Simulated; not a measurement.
Program: an electronic-structure code.

Input file:

```yaml
crystal:
  periodic: [false, false, false]
  atoms:
    - { symbol: Ge, position_ang: [-0.383124, 0.399882, -0.183007] }
    - { symbol: O, position_ang: [-0.230488, -0.237408, 1.494728] }
    - { symbol: H, position_ang: [-1.051628, -0.19073, 2.001464] }
    - { symbol: H, position_ang: [1.017107, 0.202456, -0.777663] }
    - { symbol: H, position_ang: [-0.772562, 1.894162, -0.144617] }
    - { symbol: H, position_ang: [-1.452834, -0.400982, -0.957685] }
    - { symbol: H, position_ang: [2.107616, -2.533711, 1.865937] }
    - { symbol: H, position_ang: [1.572311, -2.018267, 1.839146] }
basis:
  gaussian: { orbitals: def2-mTZVP }
hamiltonian:
  xc: b3lyp
  dispersion: d4
neb:
  order_check: false
  images: 7
  f_tol: 0.5
  max_iterations: 8
  final_atoms:
    - { symbol: Ge, position: [0.44863452, 0.03395963, -0.58095372] }
    - { symbol: O, position: [-0.38011105, -0.68654496, 2.51671863] }
    - { symbol: H, position: [-1.27291144, -1.03011355, 2.6605538] }
    - { symbol: H, position: [0.85379428, 0.36228279, -2.03336874] }
    - { symbol: H, position: [0.36850334, 1.3400371, 0.21988203] }
    - { symbol: H, position: [-0.91918558, -0.66582132, -0.60314729] }
    - { symbol: H, position: [1.50911198, -0.90071511, 0.02142382] }
    - { symbol: H, position: [0.19856194, -1.33768259, 2.93719446] }
  initial_path: idpp
```

Run as:

```bash
$ dft run input.yaml --threads 1 --pin off --max-ram 2048MiB --backend cpu --events-out ev --progress --plain --runs-dir out
```

Task: Does this input run?

Result: The input was rejected before any iteration.

```
Error: 8 input errors — fix all and re-run
  1. invalid value for `neb.final_atoms`: atom 0 takes position alone, and under basis.gaussian position_ang alone
  2. invalid value for `neb.final_atoms`: atom 1 takes position alone, and under basis.gaussian position_ang alone
  3. invalid value for `neb.final_atoms`: atom 2 takes position alone, and under basis.gaussian position_ang alone
  4. invalid value for `neb.final_atoms`: atom 3 takes position alone, and under basis.gaussian position_ang alone
  5. invalid value for `neb.final_atoms`: atom 4 takes position alone, and under basis.gaussian position_ang alone
  6. invalid value for `neb.final_atoms`: atom 5 takes position alone, and under basis.gaussian position_ang alone
  7. invalid value for `neb.final_atoms`: atom 6 takes position alone, and under basis.gaussian position_ang alone
  8. invalid value for `neb.final_atoms`: atom 7 takes position alone, and under basis.gaussian position_ang alone
```

Run time: the B3LYP-D4/def2-mTZVP path search behind this (8 atoms in its input) lasted 0.03 s of wall time on one thread of Arm Neoverse V1. The host was shared with other jobs. The program was a development build.
